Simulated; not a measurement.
A set of 12 reactions (ligand exchange), with CCSD(T)/CBS values in kJ/mol:

```json
{"reaction": "`C[Si](C)(C)C[Si](C)(F)F` + `Cl[Si](Cl)(Cl)[SeH]` → `C[Si](C)(C)[Se][Si](Cl)(Cl)Cl` + `C[Si](C)(F)F`", "ΔE": "-81.2"}
{"reaction": "`[Cl][GeH2][Cl]` + `S[SiH2]Cl` → `Cl[SiH2][S][GeH2][Cl]` + HCl", "ΔE": "12.5"}
{"reaction": "`OCCC[SiH3]` + `N[SiH](F)Br` → `F[SiH](Br)N[SiH3]` + `CCCO`", "ΔE": "-63.6"}
{"reaction": "`N[SiH2]O[SiH2][SiH3]` + `F[SiH2]N[SiH3]` → `F[SiH2]N([SiH3])[SiH3]` + `N[SiH2]O[SiH3]`", "ΔE": "-55.6"}
{"reaction": "`N[SiH](N)Cl` + HBr → `N[SiH](Cl)Br` + NH₃", "ΔE": "-28.3"}
{"reaction": "`CC[SiH2]F` + PH₃ → `F[SiH2]P` + `CC`", "ΔE": "-19.6"}
{"reaction": "`C[O][AlH][NH2]` + NH₃ → `[NH2][AlH][NH2]` + CH₃OH", "ΔE": "45.7"}
{"reaction": "`BB1CO1` + NH₃ → `NB1CO1` + BH₃", "ΔE": "-94.3"}
{"reaction": "`[SiH3]S[SiH2]Cl` + `CO[SiH](O)F` → `CO[SiH](F)O[SiH2]Cl` + `[SiH3]S`", "ΔE": "-49.1"}
{"reaction": "`C[O][AlH][NH2]` + `[SiH3]S` → `C[O][AlH][S][SiH3]` + NH₃", "ΔE": "-32.7"}
{"reaction": "`B[Si](O)(F)F` + NH₃ → `N[Si](O)(F)F` + BH₃", "ΔE": "-94.0"}
{"reaction": "`C[Se]CC#N` + PH₃ → `C[Se]P` + `CC#N`", "ΔE": "-67.6"}
```

Calculated with an electronic-structure code (gas phase, PBE0-D4/def2-TZVP geometries, no zero-point term in ΔE). CBS: MP2 limit from def2 TZ/QZ plus the TZ coupled-cluster correction, frozen cores. Small cases extrapolate CCSD(T) itself. Functionals use def2-TZVPP. B3LYP here is the variant with VWN-RPA as its local correlation; programs differ in this. For Br, Ge, Se outer-core shells are correlated without core-valence functions, which leaves a few kJ/mol of doubt a bond. Scalar relativity is left out up to krypton. Each species was taken in one conformer, which may not be the lowest.

Task: Give the mean, mean absolute and largest difference (level minus CCSD(T)/CBS, kJ/mol) for: PBE-D4, PBE0-D4, ωB97M-V, B2PLYP, PBE0, B3LYP, HF/def2-TZVPP, MP2/def2-TZVPP, SCS-MP2/def2-TZVPP, CCSD(T)/def2-TZVPP, HF/def2-QZVPP, HF/CBS(def2), MP2/CBS(def2), CCSD/CBS(def2). (Estimate.)

Result: The calculation gave: 
```
             level  mean  mean absolute  largest
            PBE-D4   5.0            8.2     24.4
           PBE0-D4   2.2            5.4     17.2
           ωB97M-V   1.2            2.6     -5.4
            B2PLYP   1.2            3.8     10.3
              PBE0   3.5            6.4     17.3
             B3LYP   3.2            6.4     16.6
     HF/def2-TZVPP  -3.1           12.5     24.4
    MP2/def2-TZVPP  -1.8            3.8     -9.5
SCS-MP2/def2-TZVPP  -1.0            5.1    -11.4
CCSD(T)/def2-TZVPP   1.4            2.7      6.8
     HF/def2-QZVPP  -3.3           13.4    -26.5
      HF/CBS(def2)  -3.3           13.5    -26.8
     MP2/CBS(def2)  -3.2            4.2    -10.0
    CCSD/CBS(def2)  -0.1            2.0     -4.3
```

The largest T1 diagnostic in the set is 0.016, for `BB1CO1` (customary mark 0.02).

CCSD(T)/CBS is a level of theory with its own doubt, and the functionals carry their triple-zeta basis error, so these figures describe this set and don't rank the functionals.

Wall times of runs on species here (2 to 23 atoms): PBE-D4/def2-TZVPP single point (40 runs), 0.25 to 81 s each on 2 to 6 threads, plus one NVIDIA H100 GPU for 5 of the runs; B97M-V/def2-TZVPP single point (32 runs), 0.7 to 18 s each on 2 to 6 threads, plus one NVIDIA H100 GPU for 2 of the runs; wB97M-V/def2-TZVPP single point (40 runs), 0.8 to 20 s each on 2 to 6 threads, plus one NVIDIA H100 GPU for 5 of the runs; MP2/def2-QZVPP single point (27 runs), 5.5 to 45 s each on 2 to 6 threads, plus one NVIDIA H100 GPU for 5 of the runs; PBE0-D4/def2-TZVP relaxation (40 runs), 0.65 s to 2.8 min each on 2 to 6 threads, plus one NVIDIA H100 GPU for 7 of the runs; PBE0-D4/def2-TZVP vibrational analysis (29 runs), 1.5 s to 3.6 min each on 2 to 4 threads, plus one NVIDIA H100 GPU for 2 of the runs. They ran on various AMD EPYC, Arm Neoverse and Intel Xeon processors (where recorded). Some hosts and some GPUs were shared with other jobs. The program was a development build.
